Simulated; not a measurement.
Geometry (Å), basis def2-TZVPP:
```xyz
3

Y      0.27805     0.16574     0.05928
F     -1.03190     0.77801    -1.29327
F     -0.17299    -1.49620     1.03639
```

Output of a run of the program:

```
Functional definition: PBE
integrals: 0.09 GiB planned
801 factors; integrals over basis functions are off by at most 5.2e-4 eV
mean field: 0.36 GiB planned
mean field evaluation 1: about -6471.6880 eV, gradient 4.5e1 eV
mean field evaluation 2: about -6471.6820 eV, gradient 4.5e1 eV
mean field evaluation 4: about -6477.2233 eV, gradient 1.8e1 eV
mean field evaluation 8: about -6478.0851 eV, gradient 3.2e-1 eV
mean field evaluation 16: about -6478.0832 eV, gradient 1.0e-4 eV
mean field evaluation 32: about -6476.9335 eV, gradient 2.9e-6 eV
mean field evaluation 64: about -6405.1320 eV, gradient 6.3e1 eV
mean field -6478.08315947 eV, -238.0651651080 hartree, gradient 2.4e-6 eV, S^2 0.750596; 3 other end points of the search recorded, 0 dependent functions left out
6 core orbitals not correlated
reference -6448.12029312 eV, -236.9640500792 hartree; 9, 8 occupied and 103, 104 virtual orbitals, 801 factors
Total energy: -6471.45868441 eV, -237.8217201397 hartree
```

Task: Write an input that produces this run.

Result: This is not unique; one that fits is 
Input:
```yaml
crystal:
  periodic: [false, false, false]
  atoms:
    - {symbol: Y, position_ang: [0.27805011, 0.16573761, 0.05928043]}
    - {symbol: F, position_ang: [-1.03189510, 0.77800633, -1.29326829]}
    - {symbol: F, position_ang: [-0.17298869, -1.49620264, 1.03638641]}
basis:
  gaussian:
    orbitals: def2-TZVPP
hamiltonian:
  xc: pbe
magnetization: {spin_polarized: true, initial_magnetization: 1}
correlation: {method: rpa, electrons: outside_noble_gas}
```

The spin state was set by rule; other spins were not relaxed.
